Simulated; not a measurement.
Species: Cm II. Configuration: [Rn] 5f5 6d2 7s2 (not the ground configuration). Calculated with a radial shooting solver on a logarithmic mesh with Libxc functionals: scalar-relativistic Kohn-Sham, r2SCAN, spin-unpolarised, spherical densities, finite nucleus; meta-GGA in the generalised Kohn-Sham scheme; Fermi nuclear charge, rms radius 5.8153 fm.

Normalised radial functions P(r) = r R(r), r in bohr:

r,6s,5f,6d
0.001571,0.1029,0.0000,0.0000
0.002518,0.1272,0.0000,0.0001
0.004037,0.1435,0.0000,0.0004
0.006472,0.1348,0.0000,0.0014
0.01038,0.0761,0.0002,0.0046
0.01663,-0.0474,0.0011,0.0142
0.02667,-0.1872,0.0055,0.0398
0.04275,-0.1766,0.0246,0.0924
0.06854,0.1126,0.0919,0.1536
0.1099,0.2874,0.2617,0.1185
0.1748,-0.1889,0.4879,-0.0985
0.2802,-0.2987,0.4423,-0.2087
0.4492,0.5439,-0.2045,0.1498
0.7202,-0.0187,-0.9248,0.3078
1.155,-1.0488,-0.9157,-0.2685
1.851,-0.5932,-0.4485,-0.7074
2.968,-0.0821,-0.1140,-0.5342
4.758,-0.0024,-0.0133,-0.1850
7.627,0.0000,-0.0004,-0.0215

6s: eigenvalue -72.079 eV, 5 radial nodes at r = 0.0142, 0.0591, 0.152, 0.333, 0.716 bohr, <r> = 1.32 bohr, 90 % of the charge inside 1.87 bohr. 5f: eigenvalue -22.881 eV, 1 radial node at r = 0.400 bohr, <r> = 1.13 bohr, 90 % of the charge inside 1.77 bohr. 6d: eigenvalue -11.061 eV, 3 radial nodes at r = 0.146, 0.385, 0.963 bohr, <r> = 2.45 bohr, 90 % of the charge inside 3.71 bohr.

Timing: the run behind this took 0.15 s on one thread (processor not recorded).
